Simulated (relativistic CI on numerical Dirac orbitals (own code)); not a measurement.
Forbidden transitions in Hs LXVII

These numbers are calculated, not measured: Dirac-Coulomb-Breit CI, separate exchange-only KLI orbitals for each configuration, model QED (radiative potential, 1s self-energy scaled to tabulated hydrogen-like ionisation energies), unscaled Slater integrals (own radial code, finite nucleus).

Configurations in the expansion (outside the closed core [Ar] 3d10): 4s²4p⁶4d⁶, 4s²4p⁶4d⁵4f, 4s²4p⁵4d⁷, 4s²4p⁴4d⁸, 4s4p⁶4d⁷, 4s4p⁶4d⁶4f, 4p⁶4d⁸, 4s²4p⁶4d⁵5s, 4s4p⁵4d⁸, 4s²4p⁶4d⁵5d, 4s²4p⁴4d⁷5s, 4s²4p⁶4d⁴5s², 4s²4p⁶4d⁵6s, 4s4p⁶4d⁶5s, 4s4p⁶4d⁵5s², 4p⁶4d⁷5s. Levels of other configurations are missing.

| λ vac (nm) | Lower | Upper | Type | A (s⁻¹) | gf | Branching (%) |
| --- | --- | --- | --- | --- | --- | --- |
| 9.1000 | 4s²4p⁶4d⁶ ³F4 [1] | 4s²4p⁶4d⁶ ³D3 [10] | M1 | 4.99e+06 | 4.34e-05 | 68.1 |
| 9.1273 | 4s²4p⁶4d⁶ ³G5 [7] | 4s²4p⁶4d⁶ ¹G4 [24] | M1 | 1.13e+07 | 1.27e-04 | 66.5 |
| 9.2973 | 4s²4p⁶4d⁶ ⁵D3 [4] | 4s²4p⁶4d⁶ ⁵D3 [19] | M1 | 1.44e+07 | 1.31e-04 | 40.9 |
| 9.3257 | 4s²4p⁶4d⁶ ⁵D4 [5] | 4s²4p⁶4d⁶ ⁵D3 [19] | M1 | 1.18e+07 | 1.07e-04 | 33.4 |
| 9.4203 | 4s²4p⁶4d⁶ ³G5 [7] | 4s²4p⁶4d⁶ ¹I6 [21] | M1 | 3.67e+06 | 6.34e-05 | 29.8 |
| 9.4327 | 4s²4p⁶4d⁶ ⁵D4 [5] | 4s²4p⁶4d⁶ ³H4 [18] | M1 | 2.86e+07 | 3.44e-04 | 79.0 |
| 9.4535 | 4s²4p⁶4d⁶ ³H6 [8] | 4s²4p⁶4d⁶ ¹I6 [21] | M1 | 8.57e+06 | 1.49e-04 | 69.7 |
| 9.4941 | 4s²4p⁶4d⁶ ³F4 [1] | 4s²4p⁶4d⁶ ³G5 [7] | M1 | 4.59e+06 | 6.82e-05 | 99.2 |
| 9.5657 | 4s²4p⁶4d⁶ ³P2 [2] | 4s²4p⁶4d⁶ ³F2 [9] | M1 | 1.32e+07 | 9.03e-05 | 99.7 |
| 9.6141 | 4s²4p⁶4d⁶ ³G5 [7] | 4s²4p⁶4d⁶ ³H5 [20] | M1 | 5.79e+06 | 8.83e-05 | 26.2 |
| 9.6487 | 4s²4p⁶4d⁶ ³H6 [8] | 4s²4p⁶4d⁶ ³H5 [20] | M1 | 1.14e+07 | 1.75e-04 | 51.7 |
| 9.7081 | 4s²4p⁶4d⁶ ³D3 [10] | 4s²4p⁶4d⁶ ³F3 [22] | M1 | 9.63e+06 | 9.53e-05 | 39.2 |
| 9.7183 | 4s²4p⁶4d⁶ ⁵D3 [4] | 4s²4p⁶4d⁶ ⁵D2 [16] | M1 | 3.45e+07 | 2.44e-04 | 72.3 |
| 9.8512 | 4s²4p⁶4d⁶ ⁵D1 [6] | 4s²4p⁶4d⁶ ⁵D0 [17] | M1 | 5.18e+07 | 7.54e-05 | 96.2 |
| 9.8823 | 4s²4p⁶4d⁶ ³G5 [7] | 4s²4p⁶4d⁶ ³H4 [18] | M1 | 5.15e+06 | 6.78e-05 | 14.2 |
| 9.9497 | 4s²4p⁶4d⁶ ³F4 [1] | 4s²4p⁶4d⁶ ⁵D4 [5] | M1 | 2.11e+07 | 2.82e-04 | 99.9 |
| 9.9628 | 4s²4p⁶4d⁶ ⁵D1 [6] | 4s²4p⁶4d⁶ ⁵D2 [16] | M1 | 1.14e+07 | 8.50e-05 | 23.9 |
| 9.9822 | 4s²4p⁶4d⁶ ³F4 [1] | 4s²4p⁶4d⁶ ⁵D3 [4] | M1 | 1.79e+07 | 1.88e-04 | 72.9 |
| 10.152 | 4s²4p⁶4d⁶ ³P2 [2] | 4s²4p⁶4d⁶ ⁵D1 [6] | M1 | 2.45e+07 | 1.14e-04 | 85.4 |
| 10.419 | 4s²4p⁶4d⁶ ³P2 [2] | 4s²4p⁶4d⁶ ⁵D3 [4] | M1 | 6.63e+06 | 7.55e-05 | 26.9 |

Terms are leading LS components. Brackets give the number of a level in order of energy, since labels repeat. The list gives strong lines, with weight on those to low levels, among the lowest 200 of 2774 levels, so that lines to higher ones, which can be the strongest, are missing. Levels whose partners in the same complex of configurations lie outside the list can be far off, and so can their lines. Rates are taken at the computed energies, electric ones in the length gauge.

At this charge energies of transitions that change n are usually good to better than 1 %, and those within a shell (Δn = 0) to a few per cent.

LS names give the leading component of a level, which can be under half, so a name can repeat, a term be missing and a line seem to break the LS rules.

Time and hardware: the calculation behind this took 2.5 s (wall time) on one thread (processor not recorded).
